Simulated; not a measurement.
Isoelectronic series with 13 electrons, each ion in its NIST ground configuration. All-electron calculation, Dirac Kohn-Sham, PBE, spin-unpolarised, spherical densities, finite nucleus; open shells fill j = l - 1/2 first; Fermi nuclear charge, rms radius of each element as measured or else 0.836 A^(1/3) + 0.57 fm. Program: a radial shooting solver on a logarithmic mesh with Libxc functionals. Total energies (hartree) and orbital eigenvalues (hartree):

| ion | configuration | E (hartree) | 3p1/2 | 3s1/2 |
|---|---|---|---|---|
| Al | [Ne] 3s2 3p1 | -242.68517 | -0.09989 | -0.28468 |
| Ar5+ | [Ne] 3s2 3p1 | -521.20549 | -3.01877 | -3.61901 |
| V10+ | [Ne] 3s2 3p1 | -910.48525 | -8.88528 | -9.89265 |
| Ni15+ | [Ne] 3s2 3p1 | -1411.81681 | -17.62448 | -19.04239 |
| As20+ | [Ne] 3s2 3p1 | -2027.11681 | -29.26127 | -31.09747 |
| Sr25+ | [Ne] 3s2 3p1 | -2758.83970 | -43.84720 | -46.11261 |
| Tc30+ | [Ne] 3s2 3p1 | -3610.00593 | -61.45265 | -64.16115 |
| Cd35+ | [Ne] 3s2 3p1 | -4584.27316 | -82.16625 | -85.33477 |
| I40+ | [Ne] 3s2 3p1 | -5686.03070 | -106.0965 | -109.7453 |
| Ce45+ | [Ne] 3s2 3p1 | -6920.5117 | -133.3743 | -137.5272 |
| Eu50+ | [Ne] 3s2 3p1 | -8293.9215 | -164.1569 | -168.8413 |
| Er55+ | [Ne] 3s2 3p1 | -9813.7283 | -198.6331 | -203.8807 |
| Ta60+ | [Ne] 3s2 3p1 | -11488.8377 | -237.0297 | -242.8766 |
| Pt65+ | [Ne] 3s2 3p1 | -13329.9768 | -279.6208 | -286.1071 |
| Bi70+ | [Ne] 3s2 3p1 | -15350.1031 | -326.7404 | -333.9083 |
| Ra75+ | [Ne] 3s2 3p1 | -17564.8020 | -378.7996 | -386.6849 |

Run times: 16 timed runs behind this took 0.07 to 0.1 s of wall time each (median 0.07 s), on one thread (processor not recorded).
